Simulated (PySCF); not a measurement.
Compound: C5H13BGeO2.
Atom-mapped SMILES: `[OH:1][B:2]([OH:3])[GeH:4]1[CH2:5][CH2:6][CH2:7][CH2:8][CH2:9]1` (hydrogens: H10 on O1; H11 on O3; H12 on Ge4; H13, H14 on C5; H15, H16 on C6; H17, H18 on C7; H19, H20 on C8; H21, H22 on C9)

The closed-shell ground state was solved at several levels (PySCF, density fitting, gas phase). Isolated species at its PBE0-D3(BJ)/def2-SVP geometry (one conformer only). Relativistic effects, spin–orbit coupling among them, are left out although an element past zinc is present.

| level | basis functions | HOMO (eV) | LUMO (eV) | gap (eV) | dipole (D) |
| --- | --- | --- | --- | --- | --- |
| PBE0/def2-SVPD | 308 | -7.19 | -0.39 | 6.80 | 2.94 |
| KT2/pcSseg-1 | 242 | -6.14 | -0.73 | 5.41 | 2.97 |

**Question.** What might PBE0/pcSseg-1 (242 basis functions) give for the same quantities?

**Answer.** HOMO -7.21 eV, LUMO 0.26 eV, gap 7.47 eV, dipole 3.21 D.

**Question.** Over all these levels, which gives the widest orbital gap and which the narrowest?

**Answer.** PBE0/pcSseg-1 (global hybrid, 25 % exact exchange) has the widest, 7.47 eV, and KT2/pcSseg-1 (GGA) the narrowest, 5.41 eV. The two share the basis. From the narrowest to the widest the HOMO moves by -1.07 eV and the LUMO by +0.99 eV.

**Question.** How far do the dipole and the HOMO energy spread over the levels?

**Answer.** The dipole runs from 2.94 to 3.21 D (mean 3.04 D) and the HOMO from -7.21 to -6.14 eV.

Wall-clock times with 22 atoms in the input: PBE0/pcSseg-1 NMR shielding, 56 s; KT2/pcSseg-1 NMR shielding, 73 s; TDDFT PBE0/def2-SVPD, 7.8 min. They ran on one thread of Arm Neoverse V1. Each time covers all that its run computed. The hosts were shared with other jobs, which can slow a run.
